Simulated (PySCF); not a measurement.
## Frontier levels across methods

Compound: C3H7BO2.
Cartesian coordinates in Å at the PBE0-D3(BJ)/def2-SVP level; atoms count from 1:
```
atom  x, y, z in Å
B1     2.0581   -0.3937    1.2423
C2     0.7316   -0.2412    0.4448
O3    -0.4353   -0.7342    1.0334
C4    -1.5029   -0.2620    0.2456
C5    -0.8958    0.9246   -0.5389
O6     0.4139    1.0284   -0.0384
H7     2.1835   -1.3268    1.9940
H8     2.9855    0.3256    0.9702
H9     1.0150   -0.9127   -0.4359
H10   -2.3280    0.0320    0.9116
H11   -1.8710   -1.0481   -0.4395
H12   -1.4159    1.8783   -0.3675
H13   -0.8897    0.7206   -1.6266
```

Basis pcSseg-1 throughout (PySCF), one geometry. Geometry: PBE0-D3(BJ)/def2-SVP, one conformer, isolated molecule.

Task: How do the orbital energies, the gap and the dipole change with the method?

Result: 
```json
{"method": "BLYP", "kind": "GGA", "HOMO (eV)": "-5.83", "LUMO (eV)": "-2.52", "gap (eV)": "3.32", "μ (D)": "1.73", "SCF cycles": "14"}
{"method": "OPBE", "kind": "GGA", "HOMO (eV)": "-5.90", "LUMO (eV)": "-2.44", "gap (eV)": "3.46", "μ (D)": "1.76", "SCF cycles": "14"}
{"method": "PBE", "kind": "GGA", "HOMO (eV)": "-5.93", "LUMO (eV)": "-2.66", "gap (eV)": "3.27", "μ (D)": "1.77", "SCF cycles": "14"}
{"method": "B97-D", "kind": "GGA", "HOMO (eV)": "-5.96", "LUMO (eV)": "-2.42", "gap (eV)": "3.54", "μ (D)": "1.75", "SCF cycles": "14"}
{"method": "BP86", "kind": "GGA", "HOMO (eV)": "-6.04", "LUMO (eV)": "-2.70", "gap (eV)": "3.34", "μ (D)": "1.79", "SCF cycles": "14"}
{"method": "LDA", "kind": "LDA", "HOMO (eV)": "-6.06", "LUMO (eV)": "-2.97", "gap (eV)": "3.09", "μ (D)": "1.89", "SCF cycles": "13"}
{"method": "KT2", "kind": "GGA", "HOMO (eV)": "-6.08", "LUMO (eV)": "-2.67", "gap (eV)": "3.41", "μ (D)": "1.69", "SCF cycles": "15"}
{"method": "KT3", "kind": "GGA", "HOMO (eV)": "-6.10", "LUMO (eV)": "-2.56", "gap (eV)": "3.54", "μ (D)": "1.65", "SCF cycles": "15"}
{"method": "B97-2", "kind": "global hybrid", "HOMO (eV)": "-7.18", "LUMO (eV)": "-1.57", "gap (eV)": "5.61", "μ (D)": "1.79", "SCF cycles": "13"}
{"method": "B3LYP", "kind": "global hybrid", "HOMO (eV)": "-7.21", "LUMO (eV)": "-1.85", "gap (eV)": "5.36", "μ (D)": "1.78", "SCF cycles": "13"}
{"method": "PBE0", "kind": "global hybrid", "HOMO (eV)": "-7.44", "LUMO (eV)": "-1.61", "gap (eV)": "5.83", "μ (D)": "1.81", "SCF cycles": "13"}
{"method": "mPW1PW91", "kind": "global hybrid", "HOMO (eV)": "-7.48", "LUMO (eV)": "-1.59", "gap (eV)": "5.90", "μ (D)": "1.81", "SCF cycles": "13"}
{"method": "CAM-B3LYP", "kind": "range-separated hybrid", "HOMO (eV)": "-8.86", "LUMO (eV)": "-0.49", "gap (eV)": "8.37", "μ (D)": "1.81", "SCF cycles": "12"}
{"method": "BHandHLYP", "kind": "global hybrid", "HOMO (eV)": "-8.91", "LUMO (eV)": "-0.52", "gap (eV)": "8.38", "μ (D)": "1.83", "SCF cycles": "12"}
{"method": "wB97X-D", "kind": "range-separated hybrid", "HOMO (eV)": "-9.35", "LUMO (eV)": "0.36", "gap (eV)": "9.72", "μ (D)": "1.81", "SCF cycles": "13"}
{"method": "LC-wPBE", "kind": "range-separated hybrid", "HOMO (eV)": "-10.18", "LUMO (eV)": "0.79", "gap (eV)": "10.97", "μ (D)": "1.87", "SCF cycles": "14"}
{"method": "HF", "kind": "Hartree–Fock", "HOMO (eV)": "-11.21", "LUMO (eV)": "2.09", "gap (eV)": "13.30", "μ (D)": "1.90", "SCF cycles": "11"}
```

The HOMO spans 5.37 eV, from BLYP down to HF, and the gap runs from 3.09 eV (LDA) to 13.30 eV (HF). Over the methods BLYP (0 %), OPBE (0 %), PBE (0 %), B97-D (0 %), BP86 (0 %), LDA (0 %), KT2 (0 %), KT3 (0 %), B97-2 (21 %), B3LYP (20 %), PBE0 (25 %), mPW1PW91 (25 %), BHandHLYP (50 %), HF (100 %), a straight line through the gap against the share of exact exchange rises by 0.99 eV for each 10 % (correlation coefficient 0.999). The dipole ranges from 1.65 D (KT3) to 1.90 D (HF). This basis has no diffuse functions.

Run times: 17 timed runs behind this (inputs of 13 atoms) took 8.8 to 34 s of wall time each (median 25 s), on one thread of Arm Neoverse N1. Among them: HF/pcSseg-1 NMR shielding, 8.8 s; mPW1PW91/pcSseg-1 NMR shielding, 19 s; LDA/pcSseg-1 NMR shielding, 21 s; OPBE/pcSseg-1 NMR shielding, 26 s; PBE/pcSseg-1 NMR shielding, 27 s; LC-wPBE/pcSseg-1 NMR shielding, 34 s. The times give a sense of scale, and aren't a controlled comparison. The hosts were shared with other jobs.
